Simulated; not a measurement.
Results of a calculation; reference values are marked as such.
All-electron atom: Cf+ in [Xe] 4f14 5d10 5f10 6s1.5 6p6 7s1 6f0.5 (fractional occupations, a model configuration). Code: a radial shooting solver on a logarithmic mesh with Libxc functionals. Model: scalar-relativistic Kohn-Sham, r2SCAN, spin-polarised, spherical densities, finite nucleus; open shells are filled with parallel spins first (spin-orbit coupling, left out, can overturn this in heavy ions); meta-GGA in the generalised Kohn-Sham scheme; Fermi nuclear charge, rms radius 5.84 fm (estimated from 0.836 A^(1/3) + 0.57 fm).

Unscreened Slater integrals over Kohn-Sham orbitals (eV). They are taken over the spin-up orbitals.

| integral | value |
|---|---|
| F0(6f,6f) | 2.3910 |
| F2(6f,6f) | 1.3301 |
| F4(6f,6f) | 0.88825 |
| F6(6f,6f) | 0.65731 |
| F0(6f,7s) | 2.9770 |
| G3(6f,7s) | 0.17370 |
| F0(6f,5f) | 3.0097 |
| F2(6f,5f) | 0.10435 |
| F4(6f,5f) | 0.020063 |
| F6(6f,5f) | 0.010293 |
| G0(6f,5f) | 0.014452 |
| G2(6f,5f) | 0.013933 |
| G4(6f,5f) | 0.010220 |
| G6(6f,5f) | 0.0077928 |
| F0(6f,6p) | 3.0030 |
| F2(6f,6p) | 0.17392 |
| G2(6f,6p) | 0.0081640 |
| G4(6f,6p) | 0.0068034 |
| F0(7s,7s) | 7.2654 |
| F0(7s,5f) | 9.1551 |
| G3(7s,5f) | 0.52650 |
| F0(7s,6p) | 8.8441 |
| G1(7s,6p) | 0.92174 |
| F0(5f,5f) | 21.642 |
| F2(5f,5f) | 10.657 |
| F4(5f,5f) | 6.9304 |
| F6(5f,5f) | 5.0788 |
| F0(5f,6p) | 17.098 |
| F2(5f,6p) | 7.4905 |
| G2(5f,6p) | 4.8969 |
| G4(5f,6p) | 3.6088 |
| F0(6p,6p) | 15.114 |
| F2(6p,6p) | 8.2415 |

Derived for the open shells (J is the average intra-shell exchange parameter used in DFT+U). 5f: F4/F2 = 0.650, F6/F2 = 0.477, J = (286 F2 + 195 F4 + 250 F6)/6435 = 0.8810 eV. 6f: F4/F2 = 0.668, F6/F2 = 0.494, J = (286 F2 + 195 F4 + 250 F6)/6435 = 0.1116 eV.

The calculation behind this took 0.25 s (wall time) on one thread (processor not recorded).
